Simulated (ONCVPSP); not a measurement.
**Logarithmic derivatives: Cr, ONCV**

- Element: Cr (Z = 24)
- Generator: ONCVPSP 4.0.1
- Type: optimised norm-conserving Vanderbilt (ONCV)
- Functional: PBE
- Relativity: scalar-relativistic
- Frozen core: [Ne]
- Valence charge: 14
- Reference configuration: 3s2 3p6 3d5 4s1
- Partial waves: 3s+4s: rc 1.20 bohr, ncon 4, nbas 9, qcut 12.7 1/bohr, 2 projectors; 3p: rc 1.50 bohr, ncon 4, nbas 8, qcut 9.4 1/bohr, 1 projector; 3d: rc 1.25 bohr, ncon 4, nbas 9, qcut 9.9 1/bohr, 3 projectors, debl 2.6 Ha
- Local potential: polynomial inside 0.85 bohr (lpopt 4, dvloc0 1 Ha)
- Core correction: Teter function, fcfact 2.75, rcfact 1.56

The phase is arctan(r·R′/R) of the radial function R(r), unwrapped; energies in Ha, scanned from -4 to 5 Ha. A pole is an energy at which the radial function vanishes at the test radius. The pseudo phase is shifted by a multiple of π to meet the all-electron one at the reference energy, and phase errors are pseudo minus all-electron; the curves can meet again beyond the range given. Levels narrower than the energy grid can be missing from the lists of poles.

```json
{"channel": "s", "radius (bohr)": "1.22", "reference energy (Ha)": "-0.15", "poles, all-electron": "-1.05", "poles, pseudo": "-1.05", "unbroken range about the reference energy with phases within 0.05 rad": "the whole range", "phase error 1 Ha above the reference energy (rad)": "-0.000"}
{"channel": "p", "radius (bohr)": "1.52", "reference energy (Ha)": "-1.67", "poles, all-electron": "-1.07", "poles, pseudo": "-1.07", "unbroken range about the reference energy with phases within 0.05 rad": "below 1.5", "phase error 1 Ha above the reference energy (rad)": "-0.002"}
{"channel": "d", "radius (bohr)": "1.27", "reference energy (Ha)": "-0.11", "poles, all-electron": "1.47", "poles, pseudo": "1.47", "unbroken range about the reference energy with phases within 0.05 rad": "the whole range", "phase error 1 Ha above the reference energy (rad)": "-0.000"}
```

Phases in the d channel:

```tsv
E (Ha)	all-electron	pseudo
-3.98	1.164	1.164
-3.50	1.119	1.119
-3.02	1.059	1.059
-2.54	0.971	0.971
-2.06	0.834	0.834
-1.58	0.597	0.597
-1.10	0.158	0.158
-0.62	-0.480	-0.480
-0.14	-0.982	-0.982
0.34	-1.262	-1.262
0.82	-1.427	-1.427
1.30	-1.539	-1.539
1.78	-1.626	-1.626
2.26	-1.704	-1.704
2.74	-1.783	-1.783
3.22	-1.875	-1.875
3.70	-1.995	-1.995
4.18	-2.173	-2.173
4.66	-2.470	-2.469
```

Time and hardware: the ONCVPSP run behind this took 3.7 s on one thread (processor not recorded).
